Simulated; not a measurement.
Valence configurations of Ac+ (all share [Rn]). Calculated with a radial shooting solver on a logarithmic mesh with Libxc functionals: scalar-relativistic Kohn-Sham, LDA (Slater exchange, Perdew-Wang correlation), spin-polarised, spherical densities, finite nucleus; open shells are filled with parallel spins first (spin-orbit coupling, left out, can overturn this in heavy ions); Fermi nuclear charge, rms radius 5.6697 fm. Energies are relative to 7s2; eigenvalues in eV for spin up.

7s2: E (eV) 0.000; moment (Bohr magnetons) 0; e(7s) -9.467
6d1 7s1: E (eV) 0.718; moment (Bohr magnetons) 2; e(6d) -7.977; e(7s) -9.279
5f0.5 7s1.5: E (eV) 1.451; moment (Bohr magnetons) 1; e(5f) -5.404; e(7s) -9.082
7s1.5 7p0.5: E (eV) 1.805; moment (Bohr magnetons) 1; e(7p) -6.160; e(7s) -10.025
6d2: E (eV) 2.078; moment (Bohr magnetons) 2; e(6d) -7.277
6d1.5 7p0.5: E (eV) 3.212; moment (Bohr magnetons) 2; e(6d) -8.068; e(7p) -5.698
5f1 7s1: E (eV) 3.227; moment (Bohr magnetons) 2; e(5f) -4.207; e(7s) -8.765
7s1 7p1: E (eV) 3.407; moment (Bohr magnetons) 2; e(7p) -6.571; e(7s) -10.516
7p2: E (eV) 7.383; moment (Bohr magnetons) 2; e(7p) -7.092

NIST lists [Rn] 7s2 as the ground configuration; this level of theory agrees among the configurations tried. The energies are those of spherical high-spin densities, not of single terms.

Timing: 9 timed runs behind this needed 0.32 to 0.35 s of wall time each (median 0.34 s), on one thread (processor not recorded).
